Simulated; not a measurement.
The numbers below are computed, except where a source is named.
Kinetic energies: the exact non-interacting value of the Kohn-Sham orbitals and orbital-free approximations, in hartree. Species: Rf2+ [Rn] 5f14 7s2; Ba [Xe] 6s2; Re2+ [Xe] 4f14 5d5. Level of theory: non-relativistic Kohn-Sham, PBE, spin-polarised, spherical densities, point nucleus (a radial shooting solver on a logarithmic mesh with Libxc functionals). Every spin shell is full or empty, so the densities are truly spherical. Functionals are evaluated on that one density, not self-consistently.

functional         Rf2+       Ba     Re2+
exact           34334.7  7883.04  15783.4
Thomas-Fermi      32883   7476.8    15034
von Weizsacker    11124   3157.3   5715.0
TF + vW           44006    10634    20749
TF + vW/9         34119   7827.6    15669
TF + vW/5         35107   8108.3    16177
LC94              34349   7885.8    15781
APBEK             34354   7889.5    15786
revAPBEK          34395   7902.7    15808
Perdew 92         34121   7828.3    15670
Pearson           34076   7810.8    15643
LKT               39289   9328.9    18354
PG1               38187   9016.1    17788
DePristo-Kress    34268   7871.9    15748
Ernzerhof         34181   7848.0    15704

Timing: 3 timed runs behind this took 0.28 to 0.39 s of wall time each, on one thread (processor not recorded).
